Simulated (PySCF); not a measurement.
[Ra(H2O)5]2+: from a saddle point downhill

PySCF 2.14.0, RKS PBE0, Ra CRENBL with ECP78, O def2-SVP, H def2-SVP; non-relativistic Hamiltonian with scalar-relativistic core potentials where named; density fitting; no spin-orbit coupling. Relaxed within the symmetry of its start, the geometry (C2v) is

```xyz
16

Ra    0.0005    0.0000    0.0000
O    -0.0031    0.0000    2.8028
H     0.0055    0.7601    3.4030
H     0.0055   -0.7601    3.4030
O    -0.0031    0.0000   -2.8028
H     0.0055   -0.7601   -3.4030
H     0.0055    0.7601   -3.4030
O     2.7841    0.0000    0.0000
H     3.3848   -0.7601    0.0000
H     3.3848    0.7601    0.0000
O    -1.3922    2.4132    0.0000
H    -1.0494    3.3196    0.0000
H    -2.3534    2.5372    0.0000
O    -1.3922   -2.4132    0.0000
H    -2.3534   -2.5372    0.0000
H    -1.0494   -3.3196    0.0000
```

and its lowest harmonic modes are -137, -53, -22, 20, 34, 38 cm⁻¹ (negative: unstable). It was moved along the lowest mode and relaxed again, within the group C2 that the move left.

(1) Where does it end, and how much lower?

(2) How do the contacts change?

(3) Is the end a minimum?

State: singlet.

Results:

(1) In C2, 0.032 eV lower, after 19 steps:
```xyz
16

Ra    0.0105    0.0000    0.0000
O     0.0355    0.0275    2.8043
H    -0.4129    0.6351    3.4113
H     0.4568   -0.6124    3.3969
O     0.0355   -0.0275   -2.8043
H    -0.4129   -0.6351   -3.4113
H     0.4568    0.6124   -3.3969
O     2.7918    0.0000    0.0000
H     3.3916   -0.4336   -0.6255
H     3.3916    0.4336    0.6255
O    -1.4236    2.3866   -0.0283
H    -1.1140    3.2843    0.1650
H    -2.3447    2.5198   -0.2990
O    -1.4236   -2.3866    0.0283
H    -2.3447   -2.5198    0.2990
H    -1.1140   -3.2843   -0.1650
```

(2) 
```json
{"contact": "Ra1–O2 (H2O)", "saddle (Å)": "2.803", "end (Å)": "2.805"}
{"contact": "Ra1–O5 (H2O)", "saddle (Å)": "2.803", "end (Å)": "2.805"}
{"contact": "Ra1–O8 (H2O)", "saddle (Å)": "2.784", "end (Å)": "2.781"}
{"contact": "Ra1–O11 (H2O)", "saddle (Å)": "2.786", "end (Å)": "2.784"}
{"contact": "Ra1–O14 (H2O)", "saddle (Å)": "2.786", "end (Å)": "2.784"}
```


(3) Yes, as far as the noise of the softest modes lets one tell (those above −25 cm⁻¹ count as noise); lowest modes 25, 26, 32, 38, 46, 55 cm⁻¹.

Run times: 4 timed runs behind this (inputs of 16 atoms) took 50 s to 4.9 min of wall time each, on 4 threads of AMD EPYC 7R43 (Zen 3). The hosts were shared, so the times are rough.
